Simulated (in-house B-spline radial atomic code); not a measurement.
Ionisation energies along the 32-electron series, configuration [Ar] 3d10 4s2 4p2, as differences of self-consistent energies. Dirac energy differences include first-order Breit, QED and recoil terms. NIST's values go from ground level to ground level; the uncertainty of those that are theory runs from under 0.1 % in few-electron ions to several per cent in heavy many-electron ones. Computed with an all-electron radial atomic-structure program (B-spline basis): Dirac-Hartree-Fock, average of the configuration, finite nuclei.

For ions that NIST doesn't list, the configuration is carried over from the isoelectronic series.

```
  ion  configuration after  ionisation energy (eV)  IE/(q+1)² (eV)  Breit and QED recoil part (eV)
Cn80+    [Ar] 3d10 4s2 4p1                  7018.6          1.0697                         -13.077
Fl82+    [Ar] 3d10 4s2 4p1                       ?               ?                               ?
Mc83+    [Ar] 3d10 4s2 4p1                       ?               ?                               ?
Lv84+    [Ar] 3d10 4s2 4p1                  7750.8          1.0728                         -15.333
Ts85+    [Ar] 3d10 4s2 4p1                  7941.8          1.0738                         -15.944
Og86+    [Ar] 3d10 4s2 4p1                  8136.1          1.0749                         -16.574
```

Fill in the row of Fl82+.

ionisation energy (eV): 7378.5; IE/(q+1)² (eV): 1.0711; Breit and QED recoil part (eV): -14.168.

Fill in the row of Mc83+.

ionisation energy (eV): 7563.1; IE/(q+1)² (eV): 1.0719; Breit and QED recoil part (eV): -14.741.

Timing: 12 timed runs behind this took 0.44 to 1.2 s of wall time each (median 0.54 s), on one thread (processor not recorded).
